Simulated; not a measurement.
Valence configurations of the einsteinium ion Es+ (all share [Rn]). All-electron calculation, scalar-relativistic Kohn-Sham, PBE, spin-polarised, spherical densities, finite nucleus; open shells are filled with parallel spins first (spin-orbit coupling, left out, can overturn this in heavy ions); Fermi nuclear charge, rms radius 5.85 fm (estimated from 0.836 A^(1/3) + 0.57 fm). Program: a radial shooting solver on a logarithmic mesh with Libxc functionals. Energies are relative to 5f11 7s1; eigenvalues in eV for spin up.

valence          E (eV)  moment (Bohr magnetons)    e(5f)   e(6d)   e(7p)    e(7s)
5f11 7s1          0.000                        4  -12.029       -       -   -9.823
5f12              0.960                        2   -6.846       -       -        -
5f10.5 7s1.5      1.122                        4  -14.985       -       -  -10.431
5f11 6d1          3.131                        4  -11.073  -6.141       -        -
5f10 7s2          3.140                        4  -18.089       -       -  -11.014
5f10 6d1 7s1      4.740                        6  -16.665  -8.257       -  -10.864
5f9.5 6d1 7s1.5   7.589                        6  -19.770  -9.256       -  -11.421
5f9 6d2 7s1      11.851                        8  -21.353  -9.644       -  -11.668
5f9 7s2 7p1      15.704                        6  -26.273       -  -7.723  -13.610
5f9 7s1 7p2      20.353                        8  -27.672       -  -8.645  -14.790

NIST lists [Rn] 5f11 7s1 as the ground configuration; this level of theory agrees among the configurations tried. The energies are those of spherical high-spin densities, not of single terms.

Cost: 10 timed runs behind this needed 0.46 to 0.49 s of wall time each (median 0.48 s), on one thread (processor not recorded).
